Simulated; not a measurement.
Results of a calculation; reference values are marked as such.
Problem. All-electron atom: Pa3+ in [Rn] 5f1 7s1 (not the ground configuration). Level of theory: scalar-relativistic Kohn-Sham, r2SCAN, spin-polarised, spherical densities, finite nucleus; open shells are filled with parallel spins first (spin-orbit coupling, left out, can overturn this in heavy ions); meta-GGA in the generalised Kohn-Sham scheme; Fermi nuclear charge, rms radius 5.6995 fm (a radial shooting solver on a logarithmic mesh with Libxc functionals). Some entries of the table are withheld. Estimate them.

orbital  occ.  eigenvalue (hartree)  <r^2> (bohr^2)  <r> (bohr)
1s up       1             -4154.380       0.0002702     0.01388
1s down     1             -4154.380       0.0002702     0.01388
2s up       1             -775.7513        0.004040     0.05826
2s down     1             -775.7512        0.004040     0.05826
2p up       3             -647.3278        0.003592     0.05413
2p down     3             -647.3277        0.003592     0.05413
3s up       1             -196.4653         0.02584      0.1502
3s down     1             -196.4604         0.02584      0.1502
3p up       3             -160.5775         0.02761      0.1542
3p down     3             -160.5724         0.02761      0.1542
3d up       5             -128.7534         0.02300      0.1403
3d down     5             -128.7495         0.02300      0.1403
4s up       1             -50.81048          0.1197      0.3258
4s down     1             -50.80735          0.1197      0.3258
4p up       3             -39.03688          0.1392      0.3502
4p down     3             -39.03440          0.1392      0.3502
4d up       5             -26.91739          0.1525      0.3640
4d down     5             -26.91451          0.1525      0.3640
4f up       7             -14.02830          0.1539      0.3623
4f down     7             -14.02341          0.1539      0.3623
5s up       1             -12.06723          0.5222      0.6838
5s down     1             -12.05204          0.5214      0.6833
5p up       3              -8.46079          0.6618      0.7681
5p down     3              -8.43904          0.6602      0.7672
5d up       5              -4.56310             (1)         (2)
5d down     5              -4.53290             (3)         (4)
6s up       1              -2.72463           2.465       1.487
6s down     1              -2.69588           2.486       1.494
6p up       3              -1.80827           3.569       1.785
6p down     3              -1.78469           3.533       1.779
5f up       1              -1.08141           2.371       1.406
5f down     0              -1.04139           2.324       1.395
7s up       1              -0.87078             (5)       3.256

Solution. 
(1) 5d up <r^2> (bohr^2): 0.9276
(2) 5d up <r> (bohr): 0.9039
(3) 5d down <r^2> (bohr^2): 0.9253
(4) 5d down <r> (bohr): 0.9026
(5) 7s up <r^2> (bohr^2): 11.72

The calculation behind this took 0.29 s on one thread (processor not recorded).
